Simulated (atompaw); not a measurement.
## PBEsol PAW (atompaw) dataset for Ni (Z = 28), scalar-relativistic all-electron reference.

The input file (atompaw 4.2.0.5):

```
Ni 28
GGA-PBESOL scalarrelativistic loggrid 1500 logderivrange -10 5 376
4 4 3 0 0 0
4 1 0
3 2 8
0 0 0
c
c
v
v
c
v
v
v
2
1.30 1.20 0.85 0.80
n
n
y
0.8
n
custom polynom gramschmidtortho besselshape
3 0 troulliermartins
1.05
1.30
1.20
1.30
1.30
1.30
PWSCFOUT
UPFDX 0.0125d0 UPFXMIN -7.d0 UPFZMESH 28.d0
END
```

Command:

```bash
atompaw < Ni.input > Ni.log
```

Output (summary file):

```
Completed calculations for Ni (AE)

 Exchange-correlation type: GGA, Perdew-Burke-Ernzerhof modified (PBEsol)

 Radial integration grid is logarithmic
 r0 =   2.9784097E-04 h =   8.3395472E-03   n =      1500 rmax =   8.0000000E+01

 Scalar relativistic calculation

 AEatom converged in  43 iterations
   nz     =  28.00
   delta  =       5.793351740950E-17

 All Electron Orbital energies:
  n  l      occupancy      energy
  1  0      2.0000000E+00 -6.0300821E+02
  2  0      2.0000000E+00 -7.2091917E+01
  3  0      2.0000000E+00 -8.1419961E+00
  4  0      2.0000000E+00 -4.1619424E-01
  2  1      6.0000000E+00 -6.2045248E+01
  3  1      6.0000000E+00 -5.2371243E+00
  4  1      0.0000000E+00 -8.7631491E-02
  3  2      8.0000000E+00 -6.5419623E-01

 Total energy
   Total                    :    -3038.47173706186140

 ---
 Completed calculations for Ni (SC)

 Exchange-correlation type: GGA, Perdew-Burke-Ernzerhof modified (PBEsol)

 Radial integration grid is logarithmic
 r0 =   2.9784097E-04 h =   8.3395472E-03   n =      1500 rmax =   8.0000000E+01

 Scalar relativistic calculation

 SCatom converged in   2 iterations
   nz     =  28.00
   delta  =       7.235190692376E-17

 Valence Electron Orbital energies:
  n  l      occupancy      energy
   3  0      2.0000000E+00 -8.1419961E+00
   4  0      2.0000000E+00 -4.1619424E-01
   3  1      6.0000000E+00 -5.2371243E+00
   4  1      0.0000000E+00 -8.7631489E-02
   3  2      8.0000000E+00 -6.5419623E-01

 Total energy
   Total                    :    -3038.47173706597005
   Valence                  :     -426.01305236453248

 PAW parameters:
       lmax =            2
         rc =    1.3104968619043229
        irc =         1007
   rc_shape =    1.2056165681042470
    rc_vloc =   0.85638859791730393
    rc_core =   0.80109846755426073
   Vloc: Norm-conserving Troullier-Martins with l= 3;e=   0.0000E+00
   Projector type: polynomial pseudization + Gram-Schmidt ortho.
   Bessel compensation charge shape zeroed at   1.2056E+00

 Number of basis functions     6
 No.   n  nodes  l      Energy         Cp coeff         Occ
  1    3    2    0   -0.8141996E+01  0.1000000E+01  0.2000000E+01
  2    4    3    0   -0.4161942E+00  0.5418909E-01  0.2000000E+01
  3    3    1    1   -0.5237124E+01  0.1000000E+01  0.6000000E+01
  4    4    2    1   -0.8763149E-01  0.7313430E+00  0.0000000E+00
  5    3    0    2   -0.6541962E+00  0.1000000E+01  0.8000000E+01
  6  999    1    2    0.8000000E+00  0.5093366E-01  0.0000000E+00

 Eigenvalues of overlap operator (in the basis of projectors):
    1        1.35620809E-01
    2        5.57742017E-01
    3        1.28137245E+00
    4        9.29117093E+00
    5        1.41659871E+02
    6        1.16000976E+04

 Orbital leakage outside PAW augmentation regions
   orb  is_core?  %out_of_sphere
   1 0    T           0.00
   2 0    T           0.00
   3 0    F           3.85
   4 0    F          95.35
   2 1    T           0.00
   3 1    F           6.55
   4 1    F          98.58
   3 2    F          23.19

 Summary of PAW energies
   Total valence energy     :   -426.01308490174637
   Smooth energy            :     81.78509288185188
   One center               :   -507.79817778359825
   Smooth kinetic           :     91.14965657894578
   Vloc energy              :    -49.81380872397776
   Smooth exch-corr         :    -21.59360009904425
   One-center xc            :   -102.20743320668802
```

The run took about 9 s on one core of a shared server CPU.
